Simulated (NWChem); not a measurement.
System: C₂H₉BS; SMILES of its parts B.CSC

Here is an NWChem input.

```
start job
memory heap 200 mb stack 900 mb global 1100 mb
geometry units angstroms noautoz
  B     -0.002551     1.794145     0.287625
  H     -1.024314     2.284552    -0.166055
  H     -0.002506     1.619088     1.498045
  H      1.018071     2.287218    -0.165739
  C     -1.383066    -0.810975     0.310506
  S     -0.000098     0.014154    -0.492455
  C      1.385009    -0.807219     0.310672
  H     -1.313510    -0.677035     1.399298
  H     -1.398216    -1.875369     0.038738
  H     -2.294608    -0.321880    -0.057443
  H      1.315035    -0.673347     1.399448
  H      2.295277    -0.315753    -0.057281
  H      1.402992    -1.871602     0.039023
end
basis spherical
  * library def2-svp
end
dft
  xc pbe0
  iterations 150
  mulliken
end
task dft energy
```

Parts of the log:

```
             Northwest Computational Chemistry Package (NWChem) 7.3.0
             --------------------------------------------------------

 CS  symmetry detected

                             Geometry "geometry" -> ""
                             -------------------------

 Output coordinates in angstroms (scale by  1.889725989 to convert to a.u.)

  No.       Tag          Charge          X              Y              Z
 ---- ---------------- ---------- -------------- -------------- --------------
    1 B                    5.0000     0.28752238     1.79109601     0.00000000
    2 H                    1.0000    -0.15804412     2.29005618    -1.02119338
    3 H                    1.0000     1.49497500     1.59662315     0.00000000
    4 H                    1.0000    -0.15804412     2.29005618     1.02119338
    5 C                    6.0000     0.26867706    -0.81218144    -1.38403878
    6 S                   16.0000    -0.52104251     0.02386043     0.00000000
    7 C                    6.0000     0.26867706    -0.81218144     1.38403878
    8 H                    1.0000     1.35947109    -0.69577769    -1.31427379
    9 H                    1.0000    -0.02008978    -1.87207017    -1.40060527
   10 H                    1.0000    -0.09135291    -0.31605471    -2.29494455
   11 H                    1.0000     1.35947109    -0.69577769     1.31427379
   12 H                    1.0000    -0.09135291    -0.31605471     2.29494455
   13 H                    1.0000    -0.02008978    -1.87207017     1.40060527

 Effective nuclear repulsion energy (a.u.)     174.0772204769

      Symmetry information
      --------------------

 Group name             Cs
 Group number              2
 Group order               2
 No. of unique centers     8

                                 NWChem DFT Module
                                 -----------------

 Summary of "ao basis" -> "ao basis" (spherical)
 ------------------------------------------------------------------------------
       Tag                 Description            Shells   Functions and Types
 ---------------- ------------------------------  ------  ---------------------
 B                          def2-svp                 6       14   3s2p1d
 H                          def2-svp                 3        5   2s1p
 C                          def2-svp                 6       14   3s2p1d
 S                          def2-svp                 8       18   4s3p1d

      Symmetry analysis of basis
      --------------------------

        a'         61
        a"         44

            General Information
            -------------------
          SCF calculation type: DFT
          Wavefunction type:  closed shell.
          No. of atoms     :    13
          No. of electrons :    42
           Alpha electrons :    21
            Beta electrons :    21
          Charge           :     0
          Spin multiplicity:     1
          Use of symmetry is: on ; symmetry adaption is: on
          Maximum number of iterations: 150
          AO basis - number of functions:   105
                     number of shells:    53
          Convergence on energy requested:  1.00D-06
          Convergence on density requested:  1.00D-05
          Convergence on gradient requested:  5.00D-04

              XC Information
              --------------
                         PBE0 Method XC Functional
                     Hartree-Fock (Exact) Exchange  0.250
          PerdewBurkeErnzerhof Exchange Functional  0.750
            Perdew 1991 LDA Correlation Functional  1.000 local
           PerdewBurkeErnz. Correlation Functional  1.000 non-local

             Grid Information
             ----------------
          Grid used for XC integration:  medium
          Radial quadrature: Mura-Knowles
          Angular quadrature: Lebedev.
          Tag              B.-S. Rad. Rad. Pts. Rad. Cut. Ang. Pts.
          ---              ---------- --------- --------- ---------
          B                   0.85       49          11.0       434
          H                   0.35       45          12.0       434
          C                   0.70       49          11.0       434
          S                   1.00       88           8.0       590
          Grid pruning is: on
          Number of quadrature shells:   411
          Spatial weights used:  Erf1

      Superposition of Atomic Density Guess
      -------------------------------------

 Sum of atomic energies:        -501.59444524

      Non-variational initial energy
      ------------------------------

 Total energy =    -503.937852
 1-e energy   =   -1032.513271
 2-e energy   =     354.498199
 HOMO         =      -0.310008
 LUMO         =       0.081071

      Symmetry analysis of molecular orbitals - initial
      -------------------------------------------------

  Numbering of irreducible representations:

     1 a'          2 a"

  Orbital symmetries:

     1 a'          2 a'          3 a"          4 a'          5 a'
     6 a"          7 a'          8 a'          9 a'         10 a"
    11 a'         12 a'         13 a'         14 a'         15 a"
    16 a"         17 a"         18 a'         19 a"         20 a'
    21 a'         22 a"         23 a'         24 a'         25 a'
    26 a'         27 a'         28 a"         29 a"         30 a'
    31 a"

     ---------------------------------------------
      Total Density - Mulliken Population Analysis
     ---------------------------------------------

    Atom       Charge   Shell Charges
 -----------   ------   -------------------------------------------------------
    1 B    5     5.38   1.99  0.91  0.24  1.60  0.60  0.04
    2 H    1     1.05   0.72  0.31  0.01
    3 H    1     1.06   0.72  0.32  0.01
    4 H    1     1.05   0.72  0.31  0.01
    5 C    6     6.19   1.99  0.95  0.23  1.95  1.06  0.02
    6 S   16    15.78   2.00  1.99  1.15  0.63  5.94  1.65  2.33  0.09
    7 C    6     6.19   1.99  0.95  0.23  1.95  1.06  0.02
    8 H    1     0.89   0.67  0.20  0.02
    9 H    1     0.88   0.66  0.19  0.02
   10 H    1     0.88   0.67  0.19  0.02
   11 H    1     0.89   0.67  0.20  0.02
   12 H    1     0.88   0.67  0.19  0.02
   13 H    1     0.88   0.66  0.19  0.02

   convergence    iter        energy       DeltaE   RMS-Dens  Diis-err
 ---------------- ----- ----------------- --------- --------- ---------
 d= 0,ls=0.0,diis     1   -504.1194053258 -6.78D+02  8.05D-03  3.53D-01
 d= 0,ls=0.0,diis     2   -504.1440995631 -2.47D-02  4.47D-03  1.67D-01
 d= 0,ls=0.0,diis     3   -504.1670837610 -2.30D-02  9.35D-04  1.85D-02
 d= 0,ls=0.0,diis     4   -504.1696186180 -2.53D-03  2.31D-04  5.96D-04
 d= 0,ls=0.0,diis     5   -504.1696966587 -7.80D-05  5.30D-05  2.68D-05
  Resetting Diis
 d= 0,ls=0.0,diis     6   -504.1697006570 -4.00D-06  9.88D-06  9.87D-07
 d= 0,ls=0.0,diis     7   -504.1697007963 -1.39D-07  5.75D-06  8.87D-08

         Total DFT energy =     -504.169700796339
      One electron energy =    -1035.517830691662
           Coulomb energy =      400.894902666824
    Exchange-Corr. energy =      -43.623993248449
 Nuclear repulsion energy =      174.077220476948

 Numeric. integr. density =       41.999987940833

                  Occupations of the irreducible representations
                  ----------------------------------------------

                     irrep           alpha         beta
                     --------     --------     --------
                     a'               14.0         14.0
                     a"                7.0          7.0

                       DFT Final Molecular Orbital Analysis
                       ------------------------------------

 Vector   19  Occ=2.000000D+00  E=-3.090714D-01  Symmetry=a'
              MO Center= -1.0D-01,  9.5D-01, -1.6D-14, r^2= 3.3D+00
   Bfn.  Coefficient  Atom+Function         Bfn.  Coefficient  Atom+Function
  ----- ------------  ---------------      ----- ------------  ---------------
    54      0.305502   6 S  px                5      0.292036   1 B  py
    55      0.276880   6 S  py               52      0.236729   6 S  py
    51      0.214954   6 S  px               15     -0.188344   2 H  s
    25     -0.188344   4 H  s                49      0.129420   6 S  py
    48      0.120928   6 S  px               81      0.112198   9 H  s

 Vector   20  Occ=2.000000D+00  E=-2.983433D-01  Symmetry=a"
              MO Center=  2.8D-02,  1.9D+00,  1.8D-14, r^2= 2.1D+00
   Bfn.  Coefficient  Atom+Function         Bfn.  Coefficient  Atom+Function
  ----- ------------  ---------------      ----- ------------  ---------------
     6      0.389567   1 B  pz               15      0.301833   2 H  s
    25     -0.301833   4 H  s                 9     -0.169212   1 B  pz
    16      0.162208   2 H  s                26     -0.162208   4 H  s
    32     -0.088505   5 C  s                64      0.088505   7 C  s
    34     -0.066688   5 C  py               66      0.066688   7 C  py

 Vector   21  Occ=2.000000D+00  E=-2.844010D-01  Symmetry=a'
              MO Center=  3.6D-01,  1.0D+00,  3.2D-16, r^2= 3.1D+00
   Bfn.  Coefficient  Atom+Function         Bfn.  Coefficient  Atom+Function
  ----- ------------  ---------------      ----- ------------  ---------------
    54      0.337496   6 S  px               20     -0.322432   3 H  s
     4      0.319466   1 B  px               51      0.263986   6 S  px
    21     -0.195900   3 H  s                47     -0.174831   6 S  s
    48      0.145579   6 S  px               55      0.135132   6 S  py
     7     -0.112449   1 B  px               15      0.112248   2 H  s

 Vector   22  Occ=0.000000D+00  E= 3.190338D-02  Symmetry=a"
              MO Center= -1.7D-01, -2.7D-01, -1.9D-15, r^2= 4.1D+00
   Bfn.  Coefficient  Atom+Function         Bfn.  Coefficient  Atom+Function
  ----- ------------  ---------------      ----- ------------  ---------------
    32      1.237126   5 C  s                64     -1.237126   7 C  s
    56      1.063565   6 S  pz               77     -0.419604   8 H  s
    92      0.419604  11 H  s                82     -0.407440   9 H  s
   102      0.407440  13 H  s                38      0.309304   5 C  pz
    70      0.309304   7 C  pz               53      0.279150   6 S  pz

 Vector   23  Occ=0.000000D+00  E= 4.921765D-02  Symmetry=a'
              MO Center=  3.6D-01, -9.5D-01, -9.8D-16, r^2= 7.1D+00
   Bfn.  Coefficient  Atom+Function         Bfn.  Coefficient  Atom+Function
  ----- ------------  ---------------      ----- ------------  ---------------
    32      1.695038   5 C  s                64      1.695038   7 C  s
    82     -0.889785   9 H  s               102     -0.889785  13 H  s
    77     -0.687688   8 H  s                92     -0.687688  11 H  s
    87     -0.675769  10 H  s                97     -0.675769  12 H  s
    55      0.312112   6 S  py                3      0.309400   1 B  s

 Vector   24  Occ=0.000000D+00  E= 6.293453D-02  Symmetry=a'
              MO Center=  7.8D-02, -3.3D-01, -8.3D-16, r^2= 3.8D+00
   Bfn.  Coefficient  Atom+Function         Bfn.  Coefficient  Atom+Function
  ----- ------------  ---------------      ----- ------------  ---------------
    47      1.517291   6 S  s                55     -0.688473   6 S  py
    54      0.660957   6 S  px               32     -0.615598   5 C  s
    64     -0.615598   7 C  s                38     -0.570678   5 C  pz
    70      0.570678   7 C  pz               21     -0.456318   3 H  s
    36      0.432058   5 C  px               68      0.432058   7 C  px

     ---------------------------------------------
      Total Density - Mulliken Population Analysis
     ---------------------------------------------

    Atom       Charge   Shell Charges
 -----------   ------   -------------------------------------------------------
    1 B    5     5.23   1.99  0.77  0.22  1.68  0.54  0.04
    2 H    1     1.04   0.72  0.30  0.01
    3 H    1     1.05   0.73  0.31  0.01
    4 H    1     1.04   0.72  0.30  0.01
    5 C    6     6.15   1.99  0.91  0.21  2.09  0.93  0.03
    6 S   16    15.95   2.00  1.98  1.25  0.60  5.93  1.83  2.23  0.13
    7 C    6     6.15   1.99  0.91  0.21  2.09  0.93  0.03
    8 H    1     0.90   0.72  0.15  0.02
    9 H    1     0.91   0.73  0.16  0.02
   10 H    1     0.89   0.72  0.14  0.02
   11 H    1     0.90   0.72  0.15  0.02
   12 H    1     0.89   0.72  0.14  0.02
   13 H    1     0.91   0.73  0.16  0.02

     -------------------------------------------
      Total Density - Lowdin Population Analysis
     -------------------------------------------

    Atom       Charge   Shell Charges
 -----------   ------   -------------------------------------------------------
    1 B    5     5.51   1.97  0.53  0.31  1.57  1.01  0.13
    2 H    1     1.04   0.63  0.37  0.03
    3 H    1     1.05   0.63  0.38  0.03
    4 H    1     1.04   0.63  0.37  0.03
    5 C    6     6.15   1.96  0.61  0.33  1.87  1.31  0.07
    6 S   16    15.33   2.00  1.95  0.92  0.54  5.81  1.89  2.07  0.16
    7 C    6     6.15   1.96  0.61  0.33  1.87  1.31  0.07
    8 H    1     0.96   0.63  0.26  0.07
    9 H    1     0.96   0.63  0.26  0.07
   10 H    1     0.95   0.63  0.25  0.07
   11 H    1     0.96   0.63  0.26  0.07
   12 H    1     0.95   0.63  0.25  0.07
   13 H    1     0.96   0.63  0.26  0.07

     Multipole analysis of the density
     ---------------------------------

     L   x y z        total         alpha         beta         nuclear
     -   - - -        -----         -----         ----         -------
     0   0 0 0     -0.000000    -21.000000    -21.000000     42.000000

     1   1 0 0     -0.035121     -0.017560     -0.017560     -0.000000
     1   0 1 0     -1.922192     -0.961096     -0.961096      0.000000
     1   0 0 1     -0.000000     -0.000000     -0.000000      0.000000

     2   2 0 0    -27.728588    -34.615902    -34.615902     41.503217
     2   1 1 0     -1.334606     -0.063162     -0.063162     -1.208282
     2   1 0 1      0.000000      0.000000      0.000000     -0.000000
     2   0 2 0    -31.287882    -96.314473    -96.314473    161.341064
     2   0 1 1     -0.000000     -0.000000     -0.000000      0.000000
     2   0 0 2    -23.711842    -88.605225    -88.605225    153.498608
```

Level: PBE0/def2-SVP. Geometry: optimised at PBE0/def2-SVP.
